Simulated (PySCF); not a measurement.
C4H12AlN.
SMILES: `C1CC[CH]1[AlH2-][NH3+]`

The closed-shell SCF was solved with PySCF and density fitting under several settings on one GFN2-xTB geometry (grid level 2 and gas phase unless stated).

```json
{"settings": "PBE0/pcSseg-1", "basis functions": "169", "SCF cycles": "13", "E (Eh)": "-456.3915", "HOMO (eV)": "-6.39", "LUMO (eV)": "0.03", "dipole (D)": "5.29"}
{"settings": "wB97X-D/def2-SVPD", "basis functions": "220", "SCF cycles": "12", "E (Eh)": "-456.5158", "HOMO (eV)": "-8.23", "LUMO (eV)": "1.12", "dipole (D)": "5.12"}
```

**Question.** Estimate the rows for these settings: (1) wB97X/pcSseg-0, energy threshold 1e-08 Eh; (2) KT2/def2-SVPD, IEF-PCM acetone; (3) mPW1PW91/def2-SVPD, IEF-PCM chloroform, fitting basis def2-qzvpp-jkfit.

**Answer.** 
| settings | basis functions | SCF cycles | E (Eh) | HOMO (eV) | LUMO (eV) | dipole (D) |
| --- | --- | --- | --- | --- | --- | --- |
| wB97X/pcSseg-0, energy threshold 1e-08 Eh | 82 | 8 | -455.9966 | -8.80 | 2.66 | 5.63 |
| KT2/def2-SVPD, IEF-PCM acetone | 220 | 14 | -462.4903 | -5.42 | -0.52 | 6.24 |
| mPW1PW91/def2-SVPD, IEF-PCM chloroform, fitting basis def2-qzvpp-jkfit | 220 | 9 | -456.5629 | -6.51 | 0.06 | 5.99 |

**Question.** Over all rows, what range does the HOMO–LUMO gap span?

**Answer.** From 4.90 eV (KT2/def2-SVPD, IEF-PCM acetone) to 11.46 eV (wB97X/pcSseg-0, energy threshold 1e-08 Eh). The functional of the narrowest has no exact exchange, that of the widest range-separated exact exchange.

wB97X-D ran without the empirical dispersion term, which would shift the total energy alone. Cycle counts include a coarse-grid stage where the run had one. KT2 was designed for NMR shieldings or shifts; total energies of different functionals aren't comparable. One conformer (not necessarily the lowest) at the GFN2-xTB geometry, without vibrations or thermal averaging.

The values belong to the conformer `[NH3+:1][AlH2-:2][CH:3]1[CH2:4][CH2:5][CH2:6]1`: N1–Al2–C3–C4 -136°.

Wall-clock times with 18 atoms in the input: PBE0/pcSseg-1 NMR shielding, 11 s; wB97X/pcSseg-0 indirect spin-spin coupling, 15 s; TDDFT KT2/def2-SVPD, 29 s; TDDFT wB97X-D/def2-SVPD, 36 s; TDDFT mPW1PW91/def2-SVPD, 56 s. They ran on one thread of AMD EPYC 9R45 or Arm Neoverse V2 (where recorded). This isn't a like-for-like benchmark. Some hosts were shared, so the times are rough.
